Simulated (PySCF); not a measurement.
Gas-phase XPS of Ga(CNMe)Cl3, computed

Ga(CNMe)Cl3, C2H3Cl3GaN.
Geometry (PBE0-D3(BJ)/def2-SVP, Å), atoms numbered from 1 in this order:
```xyz
10
C2H3Cl3GaN angstrom
Ga     0.055   -0.006   -2.392
C      0.079   -0.009   -0.286
N      0.041   -0.009    0.870
C     -0.022   -0.009    2.277
H     -1.075   -0.039    2.592
H      0.450    0.904    2.663
H      0.503   -0.891    2.666
Cl     2.158    0.011   -2.881
Cl    -1.047    1.815   -2.753
Cl    -1.019   -1.844   -2.753
```

Computed, not measured: delta-SCF UKS SCAN, pcX-2 on the ionised atom, pcseg-1 elsewhere, spin-free X2C (PySCF). These are vertical core ionisation energies against the vacuum level, from separate self-consistent calculations with and without the core hole.

Problem. List the computed XPS lines with their assignment.

Solution. 
| atom(s) | environment | level | binding energy (eV) | 2p1/2 (eV) | above the level's lowest (eV) | count |
| --- | --- | --- | --- | --- | --- | --- |
| Cl8/Cl9/Cl10 | chlorine bonded to Ga | Cl 2p3/2 | 205.05 | 206.70 | 0.00 | 3 |
| C2 | carbon bonded to Ga and N | C 1s | 293.93 | – | 0.00 | 1 |
| C4 | carbon bonded to N and 3 H | C 1s | 294.60 | – | +0.67 | 1 |
| N3 | nitrogen bonded to 2 C | N 1s | 408.27 | – | 0.00 | 1 |
| Cl8/Cl9/Cl10 | chlorine bonded to Ga | Cl 1s | 2827.64 | – | 0.00 | 3 |

Lowest listed C 1s: C2, bonded to N and Ga. Highest, 0.67 eV above it: C4, bonded to N and 3 H.

Problem. Give the binding energy of Cl 1s of Cl8/Cl9/Cl10 in hartree and in kJ/mol.

Solution. 2827.64 eV = 103.9139 Eh = 272826 kJ/mol.

Problem. Which effective nuclear charge Zeff reproduces each element's mean 1s value in the hydrogen-like formula E = 13.606 eV × Zeff²?

Solution. C (Z = 6): mean 294.3 eV, Zeff = 4.65, Z − Zeff = 1.35; N (Z = 7): mean 408.3 eV, Zeff = 5.48, Z − Zeff = 1.52; Cl (Z = 17): mean 2827.6 eV, Zeff = 14.42, Z − Zeff = 2.58. Means run over the listed sites, weighted by atom count.

One atom of each set of topologically equivalent atoms was ionised and stands for the set; in this conformer not all members are related by symmetry, and their own values weren't computed. Spin–orbit and ligand-field terms were added within each 2p shell after the spin-free SCF. 2p1/2 minus 2p3/2 (ligand field included): Cl 1.65 eV. No level of gallium is listed. Geometry: PBE0-D3(BJ)/def2-SVP; no solvent, vibrations or thermal averaging.

Cost: the PySCF run behind this (10 atoms in its input) took 2.2 min (wall time) on one thread of Intel Xeon at 2.5 GHz, with a peak memory of 0.62 GiB. The host was shared with other jobs, which can slow a run.
